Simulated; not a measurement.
Species: P. Configuration: [Ne] 3s1 3p3 4p1 (not the ground configuration). Calculated with a radial shooting solver on a logarithmic mesh with Libxc functionals: Dirac Kohn-Sham, PBE, spin-unpolarised, spherical densities, finite nucleus; open shells fill j = l - 1/2 first; Fermi nuclear charge, rms radius 3.1889 fm.

X-ray form factor f0, the Fourier transform of the density (f0(0) = 15):

sin(theta)/lambda (1/angstrom),f0 (electrons)
0.05,13.840
0.1,12.571
0.15,11.407
0.2,10.275
0.25,9.343
0.3,8.619
0.4,7.553
0.5,6.668
0.6,5.816
0.8,4.273
1,3.123
1.25,2.235
1.5,1.757
2,1.336

Cost: the run behind this took 0.09 s of wall time on one thread (processor not recorded).
